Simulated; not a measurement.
Start from `C[CH](S)[SbH2]` and change one atom or group to get `CC(C)S`.

PBE0-D4/def2-TZVP geometries, multiplicity 1. Each molecule was computed in one conformer, which needn't be the lowest.

Elements past krypton have def2 core potentials.

```json
{"property": "HOMO energy (ωB97M-V/def2-TZVPP) / eV", "`C[CH](S)[SbH2]`": "-8.73"}
{"property": "LUMO energy (PBE0/def2-TZVPP) / eV", "`C[CH](S)[SbH2]`": "-0.68"}
{"property": "HOMO–LUMO gap (PBE/def2-TZVPP) / eV", "`C[CH](S)[SbH2]`": "4.01"}
{"property": "LUMO energy (B3LYP/def2-TZVPP) / eV", "`C[CH](S)[SbH2]`": "-0.91"}
{"property": "HOMO energy (PBE/def2-TZVPP) / eV", "`C[CH](S)[SbH2]`": "-5.48"}
{"property": "LUMO energy (PBE/def2-TZVPP) / eV", "`C[CH](S)[SbH2]`": "-1.46"}
```

Q: What does the change do to each property? (Best estimate.)

A: the program gave:
| property | `CC(C)S` | shift |
| --- | --- | --- |
| HOMO energy (ωB97M-V/def2-TZVPP) / eV | -8.98 | -0.25 |
| LUMO energy (PBE0/def2-TZVPP) / eV | 0.54 | 1.22 |
| HOMO–LUMO gap (PBE/def2-TZVPP) / eV | 5.08 | 1.07 |
| LUMO energy (B3LYP/def2-TZVPP) / eV | 0.25 | 1.16 |
| HOMO energy (PBE/def2-TZVPP) / eV | -5.48 | 0.00 |
| LUMO energy (PBE/def2-TZVPP) / eV | -0.39 | 1.07 |

With PBE0 the HOMO falls by 0.11 eV and the LUMO rises by 1.22 eV, so the gap widens by about 1.33 eV. PBE moves the HOMO by 0.00 eV and ωB97M-V by -0.25 eV.

B3LYP here is the variant with VWN-RPA as its local correlation; programs differ in this.

Spin–orbit coupling is left out; it splits and shifts lone-pair levels of the heavy atoms by tenths of an eV.

Positive LUMOs are unbound, so they and the gaps depend on the basis.

Wall times of runs on species here (11 to 12 atoms): PBE0-D4/def2-TZVPP single point (2 runs), 1.8 to 2.9 s each; B97M-V/def2-TZVPP single point, 4.6 s; wB97M-V/def2-TZVPP single point (2 runs), 6 to 11 s each; PBE0-D4/def2-TZVP relaxation (2 runs), 10 to 31 s each; PBE0-D4/def2-TZVP vibrational analysis, 93 s. They ran on 4 threads of Arm Neoverse V2 (where recorded). Some hosts were shared, so the times are rough. The program was a development build.
